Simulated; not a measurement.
Reactions of `C[Se][SnH3]`.

Gas-phase electronic energies from the program, PBE0-D4/def2-TZVP geometries. CCSD(T)/CBS is the MP2 limit (def2-TZVPP, def2-QZVPP) plus CCSD(T) − MP2 in def2-TZVPP, frozen cores. This one scheme is used for every species. Double bonds are as drawn, so ΔE can hold a change between cis and trans. DFT in def2-TZVPP. def2 core potentials past Kr. For Se, Sn outer-core shells are correlated without core-valence functions, which leaves a few kJ/mol of doubt a bond. Scalar relativity is left out up to krypton. Each species was taken in one conformer, which may not be the lowest.

```
                                                                 reaction  CCSD(T)/CBS(def2) (kJ/mol)
  `C[Se][SnH3]` + `C[SiH2][AlH][CH2]O` → `C[SiH2][AlH][SnH3]` + `C[Se]CO`                          32
                            `C[Se][SnH3]` + CH₃NH₂ → `C[Se]CN` + `[SnH4]`                           ?
`C[Se][SnH3]` + `N=C(O)C[SiH2]Cl` → `N=C(O)[CH2][SnH3]` + `C[Se][SiH2]Cl`                          22
    `C[Se][SnH3]` + `C[SiH2][Se]C#N` → `C[SiH2][Se][Se]C` + `N#[C][SnH3]`                          -1
 `C[Se][SnH3]` + `C/C=[CH]/[AlH2]` → `[AlH2]/[CH]=[CH]/[SnH3]` + `C[Se]C`                           ?
             `C[Se][SnH3]` + `[SiH3][SeH]` → `C[Se][Se][SiH3]` + `[SnH4]`                           ?
                       `C[Se][SnH3]` + `O=CO` → `O=C[O][SnH3]` + `C[SeH]`                          29
                `C[Se][SnH3]` + `CCOB(C)F` → `CC[O][SnH3]` + `C[Se]B(C)F`                         139
                     `C[Se][SnH3]` + `[SnH4]` → `[SnH3][SnH3]` + `C[SeH]`                           5
                          `C[Se][SnH3]` + SiH₄ → `C[Se][SiH3]` + `[SnH4]`                          21
```

(1) Fill in the missing values. (Estimate.)

Largest T1 diagnostic: 0.017, for `O=C[O][SnH3]`.

## Answers

(1) The calculation gave: `C[Se][SnH3]` + CH₃NH₂ → `C[Se]CN` + `[SnH4]`: +104.9 kJ/mol; `C[Se][SnH3]` + `C/C=[CH]/[AlH2]` → `[AlH2]/[CH]=[CH]/[SnH3]` + `C[Se]C`: +111.3 kJ/mol; `C[Se][SnH3]` + `[SiH3][SeH]` → `C[Se][Se][SiH3]` + `[SnH4]`: +60.3 kJ/mol.

Wall times of runs on species here (5 to 14 atoms): PBE0-D4/def2-TZVPP single point (27 runs), 0.45 to 7 s each on 2 to 4 threads, plus one NVIDIA H100 GPU for 3 of the runs; PBE0-D4/def2-TZVP vibrational analysis (19 runs), 9 s to 5.4 min each on 2 to 4 threads, plus one NVIDIA H100 GPU for one of the runs. They ran on various AMD EPYC, Arm Neoverse and Intel Xeon processors (where recorded). Some hosts and some GPUs were shared, and the program was a development build.
